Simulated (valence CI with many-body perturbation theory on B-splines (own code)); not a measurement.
**Forbidden lines of Bh57+**

Calculated by relativistic CI+MBPT: four valence electrons over a frozen Dirac-Fock core [Kr] 4d10, a basis of 7 s, 7 p, 7 d, 7 f, 4 g, 2 h functions for each j, with the one-electron correlation potential Σ1 (screened to all orders), the two-electron term Σ2, the three-electron term Σ3, Breit, model QED; selected single and double excitations, second order for the rest, scaled by the run's own slope (own B-spline code, finite nucleus).

The last digits are not significant, and no measured levels were compared; by estimate large intervals hold to a few tenths of a per cent, small ones and those within an open d or f shell to about a per cent. The list stops below the first excitations out of the core. The start configuration was taken from a lighter ion of the sequence.

Lines 51 to 100 of 120 in falling wavelength, among levels below 2531200 cm⁻¹, chosen from the decays that carry over 1 % of a level's rate. Wavelengths and rates use the calculated energies. S is in atomic units (e²a₀⁴ for E2 and M2, e²a₀⁶ for E3), for M1 in squared Bohr magnetons. Weak lines are less certain than strong ones. Lines between different terms over intervals too small for the method are left out, as are lines whose strength nearly cancels.

Levels are named by their leading jj configuration (3d3/2^4 stands for four electrons in 3d with j = 3/2), which in mixed levels can hold well under half, so a name can repeat and another be missing. Letters in brackets count levels of one name in rising energy.

```csv
λ vac (nm),Upper,Lower,Type,A (s⁻¹),S (a.u.)
41.81,(4f5/2^2 4f7/2^2) J=2 [a],(4f5/2^3 4f7/2) J=2 [b],M1,6.87e+03,9.30e-02
41.79,(4f5/2^2 4f7/2^2) J=7 [a],(4f5/2^3 4f7/2) J=7,M1,1.72e+05,6.97e+00
41.12,(4f5/2^2 4f7/2^2) J=3 [a],(4f5/2^3 4f7/2) J=2 [b],M1,3.44e+04,6.20e-01
41.01,(4f5/2^3 4f7/2) J=3 [a],(4f5/2^4) J=2,M1,1.32e+04,2.37e-01
40.59,(4f5/2^2 4f7/2^2) J=7 [a],(4f5/2^3 4f7/2) J=6 [a],M1,2.68e+05,9.96e+00
40.56,(4f5/2^2 4f7/2^2) J=8 [a],(4f5/2^3 4f7/2) J=8,M1,2.72e+05,1.15e+01
40.49,(4f5/2^2 4f7/2^2) J=4 [b],(4f5/2^3 4f7/2) J=5 [b],M1,3.04e+04,6.73e-01
40.35,(4f5/2^3 4f7/2) J=2 [a],(4f5/2^4) J=2,M1,2.01e+05,2.45e+00
39.80,(4f5/2^2 4f7/2^2) J=8 [a],(4f5/2^3 4f7/2) J=7,M1,1.27e+05,5.06e+00
39.46,(4f5/2^2 4f7/2^2) J=2 [a],(4f5/2^3 4f7/2) J=3 [b],M1,1.44e+05,1.64e+00
39.34,(4f5/2^2 4f7/2^2) J=1 [a],(4f5/2^3 4f7/2) J=2 [b],M1,2.23e+05,1.51e+00
39.14,(4f5/2^3 4f7/2) J=3 [b],(4f5/2^4) J=2,M1,4.47e+05,6.95e+00
39.08,(4f5/2^2 4f7/2^2) J=4 [a],(4f5/2^3 4f7/2) J=3 [a],M1,1.89e+05,3.77e+00
38.92,(4f5/2^2 4f7/2^2) J=2 [b],(4f5/2^3 4f7/2) J=2 [b],M1,3.47e+05,3.79e+00
38.86,(4f5/2^2 4f7/2^2) J=5 [b],(4f5/2^3 4f7/2) J=5 [b],M1,1.70e+05,4.07e+00
38.85,(4f5/2^2 4f7/2^2) J=3 [a],(4f5/2^3 4f7/2) J=3 [b],M1,2.26e+04,3.44e-01
38.85,(4f5/2^2 4f7/2^2) J=6 [b],(4f5/2^3 4f7/2) J=5 [b],M1,1.11e+05,3.13e+00
37.99,(4f5/2^2 4f7/2^2) J=4 [c],(4f5/2^3 4f7/2) J=5 [b],M1,1.10e+04,2.02e-01
37.73,(4f5/2^2 4f7/2^2) J=3 [a],(4f5/2^3 4f7/2) J=2 [a],M1,3.59e+05,5.00e+00
37.73,(4f5/2^2 4f7/2^2) J=2 [a],(4f5/2^3 4f7/2) J=3 [a],M1,1.25e+05,1.24e+00
37.36,(4f5/2^2 4f7/2^2) J=5 [a],(4f5/2^3 4f7/2) J=6 [a],M1,2.25e+04,4.78e-01
37.26,(4f5/2^2 4f7/2^2) J=6 [a],(4f5/2^3 4f7/2) J=5 [a],M1,7.67e+05,1.91e+01
37.17,(4f5/2^2 4f7/2^2) J=3 [a],(4f5/2^3 4f7/2) J=3 [a],M1,1.88e+05,2.50e+00
37.09,(4f5/2^3 4f7/2) J=4 [a],(4f5/2^4) J=4,M1,3.60e+05,6.12e+00
37.08,(4f5/2^3 4f7/2) J=2 [b],(4f5/2^4) J=2,M1,7.23e+04,6.83e-01
36.88,(4f5/2^2 4f7/2^2) J=2 [b],(4f5/2^3 4f7/2) J=3 [b],M1,5.15e+04,4.79e-01
35.86,(4f5/2^2 4f7/2^2) J=2 [b],(4f5/2^3 4f7/2) J=2 [a],M1,1.64e+05,1.40e+00
35.70,(4f5/2^2 4f7/2^2) J=2 [c],(4f5/2^3 4f7/2) J=2 [b],M1,4.35e+04,3.67e-01
35.69,(4f5/2^2 4f7/2^2) J=2 [a],(4f5/2^3 4f7/2) J=1 [a],M1,4.07e+05,3.43e+00
35.47,(4f5/2^2 4f7/2^2) J=9,(4f5/2^3 4f7/2) J=8,M1,2.88e+05,9.06e+00
35.43,(4f5/2^2 4f7/2^2) J=4 [b],(4f5/2^3 4f7/2) J=3 [b],M1,1.70e+05,2.52e+00
35.04,(4f5/2^2 4f7/2^2) J=4 [a],(4f5/2^3 4f7/2) J=4 [a],M1,4.91e+05,7.05e+00
34.79,(4f5/2^2 4f7/2^2) J=5 [a],(4f5/2^3 4f7/2) J=4 [a],M1,3.99e+05,6.85e+00
34.76,(4f5/2^2 4f7/2^2) J=8 [b],(4f5/2^3 4f7/2) J=8,M1,1.73e+03,4.58e-02
34.53,(4f5/2^2 4f7/2^2) J=3 [b],(4f5/2^3 4f7/2) J=2 [b],M1,6.20e+04,6.63e-01
34.20,(4f5/2^2 4f7/2^2) J=8 [b],(4f5/2^3 4f7/2) J=7,M1,1.38e+05,3.48e+00
34.03,(4f5/2^2 4f7/2^2) J=4 [b],(4f5/2^3 4f7/2) J=3 [a],M1,1.02e+05,1.35e+00
33.98,(4f5/2^2 4f7/2^2) J=2 [c],(4f5/2^3 4f7/2) J=3 [b],M1,1.22e+05,8.90e-01
33.88,(4f5/2^2 4f7/2^2) J=1 [a],(4f5/2^3 4f7/2) J=1 [a],M1,2.28e+05,9.85e-01
33.50,(4f5/2^2 4f7/2^2) J=4 [c],(4f5/2^3 4f7/2) J=3 [b],M1,4.81e+05,6.04e+00
33.50,(4f5/2^2 4f7/2^2) J=3 [a],(4f5/2^3 4f7/2) J=4 [a],M1,2.64e+04,2.57e-01
33.43,(4f5/2^3 4f7/2) J=3 [a],(4f5/2^4) J=4,M1,1.34e+05,1.30e+00
33.12,(4f5/2^2 4f7/2^2) J=2 [c],(4f5/2^3 4f7/2) J=2 [a],M1,1.90e+05,1.28e+00
32.92,(4f5/2^2 4f7/2^2) J=3 [b],(4f5/2^3 4f7/2) J=3 [b],M1,5.23e+04,4.85e-01
32.69,(4f5/2^2 4f7/2^2) J=2 [c],(4f5/2^3 4f7/2) J=3 [a],M1,1.88e+05,1.22e+00
32.57,(4f5/2^2 4f7/2^2) J=6 [b],(4f5/2^3 4f7/2) J=7,M1,7.85e+03,1.31e-01
32.24,(4f5/2^2 4f7/2^2) J=4 [c],(4f5/2^3 4f7/2) J=3 [a],M1,3.69e+04,4.13e-01
32.17,(4f5/2^3 4f7/2) J=3 [b],(4f5/2^4) J=4,M1,2.22e+04,1.92e-01
32.11,(4f5/2^2 4f7/2^2) J=3 [b],(4f5/2^3 4f7/2) J=2 [a],M1,6.42e+04,5.52e-01
31.85,(4f5/2^2 4f7/2^2) J=5 [b],(4f5/2^3 4f7/2) J=6 [a],M1,1.09e+05,1.44e+00
```

Run time: the run behind this took 2.2 min (wall time) on one thread of Intel Xeon at 2.3 GHz. The host was shared with other jobs, which can slow a run.
